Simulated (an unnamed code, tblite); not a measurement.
Forces on Au(CO)I (AuCIO) at its PBE0-D4/def2-SVP geometry. Charge 0, multiplicity 1.

In the def2 sets Au, I take a core potential; there is no spin–orbit coupling. The xTB rows come from tblite.

GFN2-xTB (tblite), largest force 0.56 eV/Å:

```xyz
4
positions Å, forces eV/Å
Au   -0.390    0.109    0.454    0.060   -0.018   -0.070
C     0.846   -0.236   -0.984   -0.343    0.096    0.399
O     1.571   -0.439   -1.828   -0.077    0.021    0.090
I    -2.027    0.565    2.358    0.360   -0.100   -0.419
```

r2SCAN-D4/def2-TZVP (unnamed code), largest force 0.87 eV/Å:

```
Au 0.101 -0.029 -0.117
C -0.556 0.155 0.646
O 0.206 -0.057 -0.240
I 0.249 -0.069 -0.289
```

PBE0-D4/def2-TZVP (unnamed code), largest force 0.60 eV/Å:

```
Au -0.062 0.017 0.073
C 0.215 -0.060 -0.250
O -0.386 0.108 0.449
I 0.234 -0.065 -0.272
```

Timing: 3 timed runs behind this (inputs of 4 atoms) took up to 4.7 s of wall time each, on 1 to 2 threads of Intel Xeon Platinum 8375C. The hosts were shared, so the times are rough. The unnamed code was a development build.
